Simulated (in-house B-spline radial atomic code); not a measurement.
A calculation on the astatine ion At⁵⁺ (with a hole in an inner shell): its settings, and results tabulated from the run. All numbers are computed (Dirac-Hartree-Fock, average of the jj configuration; Fermi nucleus of rms radius 5.53912 fm) with an all-electron radial atomic-structure program (B-spline basis), not measured.

In the input, a minus or plus after the letter marks the j = l - 1/2 or j = l + 1/2 subshell.

Command:
```bash
python run_scf.py task.json out
```
Settings (nuclear radius in fm, mass in u):
```
Z                85
configuration    1s2 2s2 2p6 3s2 3p6 3d10 4s2 4p6 4d10 4f-5 4f+8 5s2 5p6 5d10 6s2 6p1
hamiltonian      dirac
method           hf
spin_polarised   False
nucleus          fermi
rms_radius       5.53912
atomic_mass      209.98715
speed_of_light   137.035999084
```

Output (hartree, bohr):
```
 radial grid: 70 intervals, B-splines of order 8, outer radius 33.6842 bohr

 iter        energy (Eh)    residual
    1      -22889.219885    1.23e+00
    2      -22895.615792    2.68e-01
    3      -22896.806400    7.76e-02
    4      -22896.880417    2.58e-02
    5      -22896.890345    6.80e-03
    6      -22896.891073    1.90e-03
    7      -22896.891136    3.57e-04
    8      -22896.891138    4.40e-05
    9      -22896.891138    1.92e-06
   10      -22896.891138    2.11e-07

 total energy                    -22896.89114
 kinetic                           26986.4421
 electron-nucleus                 -58008.8931
 electron-electron                  8125.5599

 first-order corrections (not in the total)
   Gaunt                            31.5215
   retardation                      -3.3408
   frequency dependence             -0.6759
   self-energy                      24.2817
   Uehling                          -5.4045
   Wichmann-Kroll                    0.2610
   recoil                            0.0353

 orbital      occ     eigenvalue          <r>       <r^2>       <1/r>     <1/r^2>       r_max    small
 1s1/2      2.000     -3545.0300    0.0152883 0.000325273     107.136     29670.8    0.009303  1.06e-01
 2s1/2      2.000      -650.8778    0.0635634  0.00485207     26.6738     4416.91     0.05453  2.46e-02
 2p1/2      2.000      -624.9069    0.0520348  0.00340462     26.5814     1392.62     0.03971  2.47e-02
 2p3/2      4.000      -529.2377    0.0612942  0.00457751       20.79      592.15     0.04773  2.15e-02
 3s1/2      2.000      -163.9331     0.165052    0.031323     9.77991     1026.45      0.1534  8.37e-03
 3p1/2      2.000      -152.2182     0.155918   0.0284325     9.67644     332.618      0.1428  8.30e-03
 3p3/2      4.000      -130.4210     0.172657   0.0346527     8.16226      143.99      0.1588  7.38e-03
 3d3/2      4.000      -111.5510     0.149836   0.0263527     8.04553     81.3358      0.1232  7.24e-03
 3d5/2      6.000      -107.0627     0.154946   0.0280577     7.71409     73.3587      0.1275  6.99e-03
 4s1/2      2.000       -42.3325     0.361891    0.147848     4.16522     269.351      0.3434  2.92e-03
 4p1/2      2.000       -37.1223     0.362292    0.149339     4.05348     86.2204      0.3407  2.82e-03
 4p3/2      4.000       -31.6082     0.395258    0.177475     3.55399      38.178      0.3718  2.50e-03
 4d3/2      4.000       -23.1336     0.396702    0.181446     3.35897     20.4459       0.362  2.29e-03
 4d5/2      6.000       -22.1913     0.407024    0.190792     3.24825     18.5088      0.3714  2.21e-03
 4f5/2      5.000       -11.2109     0.408015    0.196528     2.93811      10.548      0.3242  1.85e-03
 4f7/2      8.000       -10.9974     0.413216    0.201394     2.89673     10.2233      0.3284  1.81e-03
 5s1/2      2.000       -10.3125     0.785275    0.689007     1.76666     60.7064      0.7339  8.26e-04
 5p1/2      2.000        -8.3448     0.828788     0.77136     1.65291     18.2997      0.7634  7.42e-04
 5p3/2      4.000        -7.1752     0.904551    0.918319     1.47619     8.21948      0.8314  6.41e-04
 5d3/2      4.000        -4.2217      1.04689      1.2455      1.2513     3.71052      0.9244  4.80e-04
 5d5/2      6.000        -4.0617      1.07718     1.31802     1.20961      3.3355      0.9499  4.54e-04
 6s1/2      2.000        -2.8194      1.75562      3.4267    0.744465     12.0205       1.625  1.95e-04
 6p1/2      0.333        -2.3467      1.94428     4.20539    0.665355     3.34635        1.79  1.60e-04
 6p3/2      0.667        -2.1490      2.10545     4.92069    0.605629     1.55839       1.949  1.38e-04
```

Time taken, with all properties: 1.6 s on 1 thread of Arm Neoverse V1, with other jobs on the host.

For the Dirac Hamiltonian the kinetic term is c α·p + (β - 1)c².
